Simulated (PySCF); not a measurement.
Theory: delta-SCF UKS SCAN, pcX-2 on the ionised atom, pcseg-1 elsewhere, spin-free X2C (PySCF). Geometries: GFN2-xTB; isolated species, one conformer each. Values against the vacuum level.

**Question.** Rank by computed C 1s binding energy, lowest first.
A. C3 in `[CH3:1][PH2+:2][CH2:3][PH2:4]`
B. C1 in `[CH2:1]=[CH:2][CH2:3][C-:4]([F:5])[C:6]#[N:7]`
C. C3 in `[CH3:1][CH:2]1[CH2:3][PH:4][CH2:5]1`

**Answer.** B (285.24 eV), C (290.16 eV), A (296.13 eV).

The highest is bonded to 2 H and 2 P in a species of charge +1, the lowest to C (double bond) and 2 H in a species of charge -1; the range is 10.89 eV.

The basis sets have no added diffuse functions, a weakness for anions.

---

Method: delta-SCF UKS SCAN, pcX-2 on the ionised atom, pcseg-1 elsewhere, spin-free X2C (PySCF 2.14.0). Geometries: PBE0-D3(BJ)/def2-SVP; isolated species, one conformer each. Values against the vacuum level.

(1) Rank by computed C 1s binding energy, lowest first.
A. Carbon in `[CH3][Ti]([Br])([Br])[Br]`
B. Carbon in `BN1CC1`
C. C4 in `[BH3-:1][N+:2]#[C:3][CH3:4]`

Results:

(1) A (290.04 eV), B (291.93 eV), C (293.29 eV).

From the lowest up, the atoms are bonded to: 3 H and Ti (290.04); N, C and 2 H (291.93); C and 3 H (293.29).

Cost: 6 timed runs behind this (inputs of 8 to 14 atoms) took 16 to 91 s of wall time each (median 31 s), on one thread of various AMD EPYC and Arm Neoverse processors (where recorded). Some hosts were shared with other jobs, which can slow a run.
